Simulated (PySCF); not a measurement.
These 3 structures share the formula CH9NSi2Te. Computed, not measured: PBE0-D3(BJ)/def2-SVP geometry optimisation, gas phase, def2 core potentials past Kr (PySCF). Energies are electronic, without zero-point or thermal terms, for one conformer each. No frequencies were run at this level. Point groups hold within 0.08 Å.

Question: Rank from lowest to highest electronic energy at this level (kcal/mol).
A. `[CH3:1][Si@H:2]([NH2:3])[Te:4][SiH3:5]` with C1–Si2–N3–H 39° and -175°, C1–Si2–Te4–Si5 -99°
B. `[CH3:1][NH:2][SiH2:3][Te:4][SiH3:5]` with C1–N2–Si3–Te4 -63°, N2–Si3–Te4–Si5 -39°
C. `[CH3:1][Si@H:2]([TeH:3])[SiH2:4][NH2:5]` with C1–Si2–Te3–H -67°, C1–Si2–Si4–N5 173°, Si2–Si4–N5–H -42° and 179°

Answer: A (0.0), C (14.1), B (15.0).

As drawn, the lowest has an Si–C bond, which the highest lacks. Neighbours under 2.5 kcal/mol apart (C[Si@H]([TeH])[SiH2]N and CN[SiH2][Te][SiH3]) can change places with a better method, another conformer or zero-point energy.

```tsv
SMILES	E (Eh)	E rel (kcal/mol)	dipole (D)	point group	A, B, C (MHz)
C[Si@H](N)[Te][SiH3]	-944.75821	0.0	2.37	C1	2276, 1007, 844.0
C[Si@H]([TeH])[SiH2]N	-944.73572	14.1	0.88	C1	2028, 903.3, 664.4
CN[SiH2][Te][SiH3]	-944.73426	15.0	2.40	C1	2063, 1124, 862.0
```

Cost: 3 timed runs behind this (PBE0-D3(BJ)/def2-SVP geometry optimisation; inputs of 14 atoms) took 87 s to 2.8 min of wall time each, on one thread of AMD EPYC 7R13 or Arm Neoverse V1. The hosts were shared with other jobs.
